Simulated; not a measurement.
PBE against PBE0 for AlCl(OH)2, multiplicity 1. Each level is taken at its own relaxed geometries (where no basis is named, def2-TZVP; correlated levels with the program's default frozen cores; DFT functionals carry a dispersion term only where D3 is named).

The structure compared is the lowest at PBE0 among those that both levels reach and that pass the checks made (modes over 15 cm⁻¹, clear bonding, no singlet with degenerate open orbitals and, where defined, T1 under 0.022 for singlets or 0.03 for open shells and <S²> within 0.1 of the pure value). Its geometry at PBE0:

```xyz
6

Al     0.2992     0.0000     0.1197
O     -0.5047     0.0000     1.5959
H     -1.4587     0.0000     1.6586
O     -0.5673     0.0000    -1.3252
H     -0.1506     0.0000    -2.1852
Cl     2.3822     0.0000     0.1362
```
Charge 0, spin multiplicity 1.

| quantity | PBE | PBE0 | MP2 | PBE − PBE0 |
|---|---|---|---|---|
| mean Cl–Al bond (Å) | 2.098 | 2.083 | 2.089 | +0.014 |
| mean O–Al bond (Å) | 1.702 | 1.683 | 1.691 | +0.019 |
| mean O–H bond (Å) | 0.968 | 0.956 | 0.960 | +0.012 |
| highest mode (cm⁻¹) | 3798 | 3964 | 3915 | -167 |
| harmonic zero-point energy (kcal/mol) | 17.72 | 18.36 | 18.23 | -0.64 |

The ab initio and DFT runs are restricted. MP2 started from a stationary point reached with PBE0/def2-TZVP. Only some starts were tried; other isomers or loose complexes may lie lower. Modes are matched by rank, not by symmetry. 

PBE0 is itself an approximate functional, so these are differences between two approximations. Differences are taken before rounding.
Bonds are judged by distance (1.2 times the sum of covalent radii, 1.32 for bridging hydrogen, 1.5 where pieces are held stiffly; atoms across a flat four-ring of two O, N, S or halogen bridges, and doubly bridged s-block atoms, are not joined).
